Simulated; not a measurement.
Reactions of `CB(C)[SeH]`.

Program: an electronic-structure code. Geometries: PBE0-D4/def2-TZVP. ΔE: electronic, gas phase. CCSD(T)/CBS adds triple-zeta CCSD(T) − MP2 to the extrapolated MP2 energy (def2 sets, frozen cores). This one scheme is used for every species. Functionals use def2-TZVPP. Elements past krypton have def2 core potentials. For Ge, In, Se outer-core shells are correlated without core-valence functions, which leaves a few kJ/mol of doubt a bond. Scalar relativity is left out up to krypton. Each species was taken in one conformer, which may not be the lowest. Close contacts that the SMILES don't draw, and that count in the energies: Se···B 2.35 Å in `CBC[SeH]`.

```
                                                                   reaction  B2PLYP (kJ/mol)  PBE-D4 (kJ/mol)  HF/CBS(def2) (kJ/mol)
                              `CB(C)[SeH]` + `C=CF` → `C=C(F)[SeH]` + `CBC`              130              129                    131
                                                  `CB(C)[SeH]` → `CCB[SeH]`               55               58                     51
                                    `CB(C)[SeH]` + H–F → `CB(F)[SeH]` + CH₄             -142             -131                   -154
`CB(C)[SeH]` + `[OH][In]([Cl])[Cl]` → `CB(Cl)[SeH]` + `[CH3][In]([OH])[Cl]`               32               28                     58
                                                  `CB(C)[SeH]` → `CBC[SeH]`              113              107                    126
                `CB(C)[SeH]` + `C[SiH](S)Cl` → `C[SiH](S)[SeH]` + `CB(C)Cl`               20               18                     18
                                `CB(C)[SeH]` + `C#CN` → `NC#C[SeH]` + `CBC`              117              116                    113
                            `CB(C)[SeH]` + GeH₄ → `C[B]([GeH3])[SeH]` + CH₄                2               -5                     17
                                   `CB(C)[SeH]` + CH₃NH₂ → `CNB(C)C` + H₂Se              -54              -50                    -54
                                   `CB(C)[SeH]` + HCl → `CB(Cl)[SeH]` + CH₄              -90              -89                    -88
```

Q: Give the CCSD(T)/CBS values in the same order. (An estimate is asked.)

A: Computed: 137, 56, -127, 32, 113, 21, 130, -3, -50, -86 kJ/mol.

Largest T1 diagnostic: 0.014, for `[OH][In]([Cl])[Cl]`.

Wall-clock times of runs on species here (2 to 15 atoms): PBE-D4/def2-TZVPP single point (23 runs), 0.2 to 3.4 s each; PBE0-D4/def2-TZVPP single point (23 runs), 0.15 to 4.5 s each; PBE0-D4/def2-TZVP relaxation (23 runs), 0.65 to 72 s each; CCSD(T)/def2-TZVPP single point (23 runs), 0.25 s to 15 min each; PBE0-D4/def2-TZVP vibrational analysis (20 runs), 1.2 s to 3.6 min each. They ran on 2 to 4 threads of various AMD EPYC and Arm Neoverse processors (where recorded). Some hosts were shared, so the times are rough. The program was a development build.
